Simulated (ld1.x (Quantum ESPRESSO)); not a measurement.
berkelium: one change to a TM potential, before and after

ld1.x (Quantum ESPRESSO) 7.5 input, shortened:

```
&input
   title='Bk', zed=97., rel=1, dft='PBE', iswitch=3,
   config='[Rn] 5f8 6d1 7s2 7p0'
 /
 &inputp
   pseudotype=2, tm=.true., lloc=0,
   nlcc=.true., rcore=1.15
 /
4
7P  2  1   0.00   0.00  3.35  3.35  0.0
6D  3  2   1.00   0.00  3.05  3.05  0.0
5F  4  3   8.00   0.00  1.45  1.45  0.0
7S  1  0   2.00   0.00  2.50  2.50  0.0
 &test
   configts(1)='5f8 6d1 7s2 7p0'
 /
```

Change: all radii but the core radius scaled by about 0.90 (s 2.24, p 3.00, d 2.74, f 1.30 bohr).

Cutoffs: the cutoffs (Ry, on a coarse ladder) from which the occupation-weighted sum of valence levels, in a spherical-Bessel basis at the reference potential, stays within 10 and 1 mRy of its value at 400 Ry; they do not see the model core or the augmentation charge, which bear on the density cutoff. Errors are all-electron minus pseudo energies relative to the spin-unpolarised reference configuration.

Q: What does the change do?

A: The potential gets harder (140 Ry and 160 Ry → 160 Ry and 180 Ry); a bound ghost appears in p, which as a rule spoils a file; the number of tests that count goes from 7 to 6; of the 6 tests that both files solve, the error grows in 0 and shrinks in 5 by more than 15 % and 0.3 meV (median size 749.7 → 593.9 meV). A smaller radius makes the pseudo-wave follow the all-electron one further in, where it bends more sharply, so more plane waves are needed. Less of the atom is replaced, so other configurations are described better.

| quantity | base | changed |
| --- | --- | --- |
| cutoff, loose | 140 Ry | 160 Ry |
| cutoff, tight | 160 Ry | 180 Ry |
| loose cutoff by channel (10 mRy a level) | d 10 Ry, f 110 Ry, s 8 Ry | d 10 Ry, f 140 Ry, s 15 Ry |
| bound ghosts | none | p |
| tests counted (converged, no solver errors) | 7 of 7 | 6 of 7 |
| error for 5f9 6d0 7s1 7p0, meV [ΔE 2.31 eV] | -750 | -606 |
| error for 5f9 6d0 7s0 7p0, meV [ΔE 14.49 eV] | -795 | -619 |
| error for 5f9 6d0.5 7s1.5 7p0, meV [ΔE -2.69 eV] | -749 | -582 |
| error for 5f9 6d1 7s1 7p0, meV [ΔE -1.17 eV] | -808 | -637 |
| error for 5f8 6d0 7s2 7p0, meV [ΔE 5.11 eV] | -20 | +2.4 |
| error for 5f8 6d0 7s0 7p0, meV [ΔE 39.09 eV] | -297 | -304 |

Base: These tests converged, but a pseudo level misses the all-electron one widely, so the file describes the atom poorly there or has found another state: 5f9 6d0 7s2 7p0: 5f by 1.3 eV; 5f9 6d0.5 7s1.5 7p0: 5f by 1.3 eV; 5f9 6d1 7s1 7p0: 5f by 1.3 eV. Changed file: Tests not counted: 5f9 6d0 7s2 7p0 (solver errors, printed error -531 meV). These tests converged, but a pseudo level misses the all-electron one widely, so the file describes the atom poorly there or has found another state: 5f9 6d0.5 7s1.5 7p0: 5f by 1.1 eV; 5f9 6d1 7s1 7p0: 5f by 1.1 eV. A true bound ghost makes a file unfit for plane-wave use even where its test errors are small: the radial tests pick states by their node count and pass the ghost by.

Run times: of two timed runs behind this, the shorter took 3.4 s of wall time and the longer 4.8 s, on one thread (processor not recorded).
